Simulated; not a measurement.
Someone proposes this structure and relaxes it. ZrHCl3, start shape: tetrahedral.

```xyz
5

Zr     0.0000     0.0000     0.1378
H      0.0000     0.0000     2.1368
Cl     2.5342     0.0000    -0.7582
Cl    -1.2671     2.1947    -0.7582
Cl    -1.2671    -2.1947    -0.7582
```
Charge 0, spin multiplicity 1.

The numbers are results of PBE-D3(BJ)/def2-TZVP with def2 ECPs, restricted, not measurements.

After 7 energy evaluations the energy has fallen by 52.3 kcal/mol and the intended bonds are there, in a shape that is tetrahedral. The end point (C3v): minimum.

Final distances Zr1–H2 1.838 Å, Zr1–Cl3 2.328 Å, Zr1–Cl4 2.327 Å, Zr1–Cl5 2.327 Å; angles at Zr1 105, 105, 105, 113, 114, 114°.

Bonds are judged by distance (1.2 times the sum of covalent radii, 1.32 for bridging hydrogen, 1.5 where pieces are held stiffly; atoms across a flat four-ring of two O, N, S or halogen bridges, and doubly bridged s-block atoms, are not joined).
